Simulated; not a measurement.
Co2+, configuration [Ar] 3d7.

All-electron calculation, non-relativistic Kohn-Sham, PBE, spin-unpolarised, spherical densities, point nucleus. Program: a radial shooting solver on a logarithmic mesh with Libxc functionals.

Energy parts (eV):
total: -37591.443
kinetic: 37563.518
electron-nucleus: -89113.189
Hartree: 15548.071
exchange-correlation: -1589.843

Orbitals (lengths in bohr, moments of r in powers of bohr; <r^-3> diverges for s and p1/2; r(90%) holds 90 % of the orbital's charge):
orbital,occ.,eigenvalue (eV),<r>,<r^-3>,<r^2>,r(90%)
1s,2,-7535.071,0.05691,-,0.004342,0.101
2s,2,-901.6067,0.2587,-,0.07892,0.400
2p,6,-785.2634,0.2262,527.9,0.06278,0.370
3s,2,-118.8444,0.7836,-,0.7090,1.17
3p,6,-84.0662,0.8202,65.86,0.7936,1.27
3d,7,-27.2451,1.017,6.093,1.346,1.76

The highest occupied level is 3d at -27.245 eV. Virial ratio -V/T = 2.00074. Summed over all electrons, <r^2> = 16.14 bohr^2, which gives a Langevin (diamagnetic) susceptibility term of -12.8 x 10^-6 cm^3/mol. The electron density at the nucleus is 1.337e+04 e/bohr^3.

The run behind this needed 0.06 s (wall time) on one thread (processor not recorded).
